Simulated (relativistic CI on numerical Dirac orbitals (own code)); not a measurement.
Am67+: q coefficients

Method of calculation: Dirac-Coulomb-Breit CI, KLI orbitals optimised for each configuration, derivatives by finite differences, unscaled Slater integrals, QED left out (own radial code, finite nucleus).

Configurations in the expansion (outside the closed core [Ne] 3s2): 3p⁶3d¹⁰, 3p⁶3d⁹4s, 3p⁶3d⁹4p, 3p⁶3d⁹4d, 3p⁵3d¹⁰4s, 3p⁶3d⁹4f, 3p⁵3d¹⁰4p, 3p⁶3d⁸4s². Levels of other configurations are missing.

With x = (α/α₀)² − 1 an excitation energy changes as ω = ω₀ + qx; K = 2q/ω₀ is the relative enhancement. Terms are leading LS components, so labels can repeat.

Lowest level 3p⁶3d¹⁰ ¹S0.

| Level | ω₀ (cm⁻¹) | q (cm⁻¹) |
| --- | --- | --- |
| 3p⁶3d⁹4s ³D3 | 23259953 | -6.187e+06 |
| 3p⁶3d⁹4s ¹D2 | 23283204 | -6.179e+06 |
| 3p⁶3d⁹4p ³P°2 | 24527213 | -5.814e+06 |
| 3p⁶3d⁹4p ³F°3 | 24538816 | -5.817e+06 |
| 3p⁶3d⁹4s ³D1 | 25031217 | -4.362e+06 |
| 3p⁶3d⁹4s ³D2 | 25044348 | -4.361e+06 |
| 3p⁶3d⁹4p ³F°2 | 26295215 | -3.998e+06 |
| 3p⁶3d⁹4p ³D°1 | 26338681 | -3.982e+06 |
| 3p⁶3d⁹4p ³F°4 | 27671483 | -1.329e+06 |
| 3p⁶3d⁹4p ¹D°2 | 27688961 | -1.339e+06 |
| 3p⁶3d⁹4p ¹P°1 | 27702331 | -1.34e+06 |
| 3p⁶3d⁹4p ³D°3 | 27730271 | -1.323e+06 |
| 3p⁶3d⁹4d ³P1 | 29376931 | -1.226e+06 |

At this charge energies of transitions that change n are usually good to better than 1 %, and those within a shell (Δn = 0) to a few per cent.

Q: Which transition from the lowest level has the largest |K|?

A: 3p⁶3d⁹4s ³D3 at 23259953 cm⁻¹, K = -0.532.
